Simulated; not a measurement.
Stretching the Zn1–H2 bond in FHZn (SMILES [F][ZnH]) (multiplicity 1 held, fragments rigid). Energies count from the point at 1.505 Å.
Geometry at that point (charge 0, multiplicity 1):
```xyz
3

Zn     0.000     0.000    -0.358
H      0.000     0.000    -1.864
F      0.000     0.000     1.401
```

R- and RO- levels are restricted; in cc, def2 and unpolarised 6-31G sets they are followed outwards from rest. U- levels take the lowest unrestricted solution at each point, which mixes spins at long bonds. Active spaces are followed from a long bond inwards. Levels need not reach the same state.

Correlated levels freeze the cores.

Programs: an electronic-structure code. Each number belongs to the level named beside it.

**Question.** One of these levels gives 331.7 kJ/mol for the energy at R = 4.817 Å. Which one is it?
A) R-r2SCAN/def2-TZVPP
B) U-MP2/def2-TZVPP
C) R-CCSD/def2-TZVPP
D) CASSCF(2,2)/def2-TZVPP

**Answer.** B, U-MP2/def2-TZVPP. The others give 491.1 (R-r2SCAN/def2-TZVPP), 377.2 (R-CCSD/def2-TZVPP), 280.1 (CASSCF(2,2)/def2-TZVPP). With the bond this far stretched, CCSD on a closed-shell reference ends too high: the R-CCSD value reflects a failure of the method and is not the bond's true energy.

Doubts at one or more of the structures used: a restricted determinant that unrestricted orbitals would lower (R-r2SCAN/def2-TZVPP, R-CCSD/def2-TZVPP); a spin-contaminated determinant (U-MP2/def2-TZVPP); other coupled-cluster roots lie near (R-CCSD/def2-TZVPP); T1 above 0.05 (R-CCSD/def2-TZVPP).
